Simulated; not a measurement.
# Nudged elastic band run: BCl₂FH₃N

Input file:

```yaml
crystal:
  periodic: [false, false, false]
  atoms:
    - { symbol: B, position_ang: [0.016353, -0.269427, 0.192314] }
    - { symbol: "N", position_ang: [-0.014704, -0.116117, 1.606249] }
    - { symbol: H, position_ang: [-0.826891, -0.428108, 2.142962] }
    - { symbol: H, position_ang: [0.854682, -0.090326, 2.143426] }
    - { symbol: Cl, position_ang: [1.543586, -0.077223, -0.667652] }
    - { symbol: Cl, position_ang: [-1.466809, -0.680867, -0.668055] }
    - { symbol: F, position_ang: [-0.537856, 2.491413, 0.871965] }
    - { symbol: H, position_ang: [-0.371962, 1.665754, 1.312491] }
basis:
  gaussian: { orbitals: def2-SVP }
hamiltonian:
  xc: pbe
neb:
  order_check: false
  images: 7
  f_tol: 0.05
  max_iterations: 60
  final_atoms:
    - { symbol: B, position_ang: [-0.05600705, 0.52364992, 0.09112085] }
    - { symbol: "N", position_ang: [-0.14108875, 0.20877997, 1.71181099] }
    - { symbol: H, position_ang: [-0.24336366, -0.80467396, 1.86778832] }
    - { symbol: H, position_ang: [0.71981538, 0.52672048, 2.18460034] }
    - { symbol: Cl, position_ang: [1.47073245, -0.36026908, -0.45862836] }
    - { symbol: Cl, position_ang: [-1.62797565, -0.17346105, -0.58535071] }
    - { symbol: F, position_ang: [0.03042416, 1.88799122, -0.00587152] }
    - { symbol: H, position_ang: [-0.9561379, 0.68636149, 2.12823009] }
  initial_path:
    images:
      - { positions_ang: [[0.016353, -0.269427, 0.192314], [-0.014704, -0.116117, 1.606249], [-0.826891, -0.428108, 2.142962], [0.854682, -0.090326, 2.143426], [1.543586, -0.077223, -0.667652], [-1.466809, -0.680867, -0.668055], [-0.537856, 2.491413, 0.871965], [-0.371962, 1.665754, 1.312491]] }
      - { positions_ang: [[0.01414781, -0.20702266, 0.14631058], [-0.00936359, -0.0798179, 1.68160451], [-0.83619999, -0.38322062, 2.21836949], [0.86025008, 0.01575356, 2.21516926], [1.56227342, -0.05960577, -0.73113953], [-1.50071049, -0.53083149, -0.73133655], [-0.52775978, 2.22979523, 0.77430747], [-0.36623846, 1.51004864, 1.36041478]] }
      - { positions_ang: [[0.01194263, -0.14461831, 0.10030716], [-0.00402317, -0.04351879, 1.75696001], [-0.84550898, -0.33833323, 2.29377697], [0.86581816, 0.12183311, 2.28691252], [1.58096083, -0.04198854, -0.79462706], [-1.53461199, -0.38079598, -0.7946181], [-0.51766356, 1.96817746, 0.67664995], [-0.36051492, 1.35434329, 1.40833856]] }
      - { positions_ang: [[0.00973744, -0.08221397, 0.05430374], [0.00131724, -0.00721969, 1.83231552], [-0.85481796, -0.29344585, 2.36918446], [0.87138624, 0.22791267, 2.35865577], [1.59964825, -0.02437131, -0.8581146], [-1.56851348, -0.23076047, -0.85789965], [-0.50756734, 1.70655969, 0.57899242], [-0.35479138, 1.19863793, 1.45626234]] }
      - { positions_ang: [[0.00753225, -0.01980962, 0.00830031], [0.00665765, 0.02907941, 1.90767103], [-0.86412695, -0.24855847, 2.44459194], [0.87695432, 0.33399223, 2.43039903], [1.61833567, -0.00675408, -0.92160213], [-1.60241498, -0.08072496, -0.9211812], [-0.49747112, 1.44494192, 0.4813349], [-0.34906785, 1.04293257, 1.50418612]] }
      - { positions_ang: [[-0.00835257, 0.11605526, 0.02900545], [-0.03027895, 0.07400455, 1.85870602], [-0.70893613, -0.38758734, 2.30039104], [0.83766959, 0.38217429, 2.36894936], [1.58143486, -0.09513283, -0.80585869], [-1.60880514, -0.10390898, -0.83722358], [-0.3654973, 1.55570425, 0.35953329], [-0.50083536, 0.9537898, 1.66019711]] }
      - { positions_ang: [[-0.0242374, 0.25192015, 0.04971058], [-0.06721555, 0.11892969, 1.80974101], [-0.5537453, -0.52661621, 2.15619013], [0.79838485, 0.43035635, 2.30749969], [1.54453406, -0.18351158, -0.69011524], [-1.61519531, -0.12709301, -0.75326596], [-0.23352348, 1.66646657, 0.23773169], [-0.65260287, 0.86464703, 1.8162081]] }
      - { positions_ang: [[-0.04012222, 0.38778504, 0.07041572], [-0.10415215, 0.16385483, 1.760776], [-0.39855448, -0.66564508, 2.01198923], [0.75910012, 0.47853842, 2.24605002], [1.50763326, -0.27189033, -0.5743718], [-1.62158548, -0.15027703, -0.66930834], [-0.10154966, 1.77722889, 0.11593008], [-0.80437039, 0.77550426, 1.97221909]] }
      - { positions_ang: [[-0.05600705, 0.52364992, 0.09112085], [-0.14108875, 0.20877997, 1.71181099], [-0.24336366, -0.80467396, 1.86778832], [0.71981538, 0.52672048, 2.18460034], [1.47073245, -0.36026908, -0.45862836], [-1.62797565, -0.17346105, -0.58535071], [0.03042416, 1.88799122, -0.00587152], [-0.9561379, 0.68636149, 2.12823009]] }
```

Run as:

```bash
$ dft run input.yaml --threads 2 --pin off --max-ram 3072MiB --backend cpu --events-out ev --progress --plain --runs-dir out
```

Output, in part (warnings, iteration lines, the closing report on the highest movable image, with atoms numbered from 0):

```
NEB end point (image 0): max|allowed force component| = 2.496e-2 eV/Å (the criterion of neb.relax_end_points is 1.000e-2)
NEB end point (image 8): max|allowed force component| = 1.360e-2 eV/Å (the criterion of neb.relax_end_points is 1.000e-2)
NEB iter   1: max|band force component| = 7.804e0 eV/Å  barrier→ = 2.8001 eV  barrier← = 3.9592 eV  Δτ_max = 0.1919 Å  (248 SCF iters)
NEB iter   2: max|band force component| = 2.436e0 eV/Å  barrier→ = 1.3187 eV  barrier← = 2.4778 eV  Δτ_max = 0.2000 Å  (230 SCF iters)
NEB iter   3: max|band force component| = 2.625e0 eV/Å  barrier→ = 0.7304 eV  barrier← = 1.8895 eV  Δτ_max = 0.1006 Å  (221 SCF iters)
NEB iter   4: max|band force component| = 1.714e0 eV/Å  barrier→ = 0.4546 eV  barrier← = 1.6137 eV  Δτ_max = 0.1012 Å  (195 SCF iters)
NEB iter   5: max|band force component| = 1.200e0 eV/Å  barrier→ = 0.3769 eV  barrier← = 1.5360 eV  Δτ_max = 0.2000 Å  (202 SCF iters)
NEB iter   6: max|band force component| = 1.142e0 eV/Å  barrier→ = 0.3303 eV  barrier← = 1.4894 eV  Δτ_max = 0.1785 Å  (205 SCF iters)
NEB iter   7: max|band force component| = 7.871e-1 eV/Å  barrier→ = 0.2927 eV  barrier← = 1.4518 eV  Δτ_max = 0.0946 Å  (194 SCF iters)
NEB iter   8: max|band force component| = 5.448e-1 eV/Å  barrier→ = 0.3037 eV  barrier← = 1.4628 eV  CI = image 2  Δτ_max = 0.1462 Å  (195 SCF iters)
NEB iter   9: max|band force component| = 9.107e-1 eV/Å  barrier→ = 0.3527 eV  barrier← = 1.5118 eV  CI = image 2  Δτ_max = 0.0738 Å  (205 SCF iters)
NEB iter  10: max|band force component| = 2.386e-1 eV/Å  barrier→ = 0.3356 eV  barrier← = 1.4947 eV  CI = image 2  Δτ_max = 0.0190 Å  (183 SCF iters)
NEB iter  11: max|band force component| = 7.196e-2 eV/Å  barrier→ = 0.3338 eV  barrier← = 1.4929 eV  CI = image 2  Δτ_max = 0.0109 Å  (188 SCF iters)
NEB iter  12: max|band force component| = 5.336e-2 eV/Å  barrier→ = 0.3336 eV  barrier← = 1.4927 eV  CI = image 2  Δτ_max = 0.0053 Å  (176 SCF iters)
NEB iter  13: max|band force component| = 2.583e-2 eV/Å  barrier→ = 0.3334 eV  barrier← = 1.4925 eV  CI = image 2  Δτ_max = 0.0000 Å  (359 SCF iters)
Total energy: -29953.40379384 eV, -1100.7672862773 hartree
Atom 0 at    -0.065822     0.132204     0.225204 Å, force    -0.004209     0.010150    -0.000059 eV/Å
Atom 1 at    -0.054561     0.071022     1.731642 Å, force     0.023075     0.003056     0.003680 eV/Å
Atom 2 at    -0.802428    -0.482324     2.162487 Å, force    -0.007570     0.003353    -0.004510 eV/Å
Atom 3 at     0.853700    -0.140381     2.158159 Å, force    -0.003521    -0.003978     0.004555 eV/Å
Atom 4 at     1.521485     0.067269    -0.591841 Å, force     0.000214    -0.001764     0.000861 eV/Å
Atom 5 at    -1.510205    -0.529064    -0.591105 Å, force    -0.003146    -0.003526    -0.002690 eV/Å
Atom 6 at    -0.418122     1.930120     0.443527 Å, force    -0.003871     0.000853    -0.004608 eV/Å
Atom 7 at    -0.327648     1.446254     1.395628 Å, force    -0.000971    -0.008144     0.002770 eV/Å
Dipole moment:     0.039099    -0.195756     0.758842 e Å
```

The forces met the threshold. A vibrational analysis at the climbing image gives one clearly imaginary mode, 514i cm⁻¹: a first-order saddle point. The orbitals stay closed-shell, which can raise the energy where a bond breaks towards radicals; this wasn't checked here.

Final band (atoms are numbered from 1 in the order of the input):

| image | path coordinate (Å) | energy (kcal/mol) | F7–H8 (Å) | B1–F7 (Å) | N2–H8 (Å) |
| --- | --- | --- | --- | --- | --- |
| 0 | 0.00 | 0.0 | 0.95 | 2.90 | 1.84 |
| 1 | 0.49 | 2.1 | 0.96 | 2.42 | 1.74 |
| 2 | 0.97 | 7.7 | 1.07 | 1.85 | 1.44 |
| 3 | 1.39 | -6.7 | 1.44 | 1.54 | 1.13 |
| 4 | 1.81 | -22.6 | 1.95 | 1.40 | 1.03 |
| 5 | 2.22 | -25.9 | 2.38 | 1.37 | 1.03 |
| 6 | 2.64 | -26.2 | 2.44 | 1.37 | 1.03 |
| 7 | 3.05 | -26.5 | 2.53 | 1.37 | 1.03 |
| 8 | 3.47 | -26.7 | 2.64 | 1.37 | 1.03 |

The run took 2 min on 2 threads of AMD EPYC 7R43 64-Core Processor (Zen 3) (shared host), peak memory 0.16 GiB.
